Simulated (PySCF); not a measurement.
B(Cl)3(OH2) (BCl₃H₂O), SMILES ClB(Cl)Cl.O (of its parts, which are bonded in the computed structure), neutral, multiplicity 1. Geometry optimised at PBE-D3(BJ)/def2-SVP. The structure was generated by enumeration; whether it is a known compound was not checked.

These are PBE-D3(BJ)/def2-SVP (PySCF) values and carry that method's errors.

Harmonic wavenumbers (cm⁻¹): 191, 194, 209, 280, 289, 295, 424, 558, 638, 670, 911, 956, 1528, 3517, 3605. Rotational constants (GHz): 2.130, 2.117, 1.494; symmetry number 1.

Q: Work out the zero-point energy and the ideal-gas rigid-rotor harmonic-oscillator thermochemistry at 298.15 K and 1 atm.

A: ZPE = ½ Σ hcν = ½ × 14265 cm⁻¹ = 85.33 kJ/mol. H − E(el) = 105.31 kJ/mol. Entropy in J/(mol K): translation 169.94, rotation 118.23, vibration 55.68, total 343.85. G − E(el) = 2.79 kJ/mol. Cp = 100.10 J/(mol K).
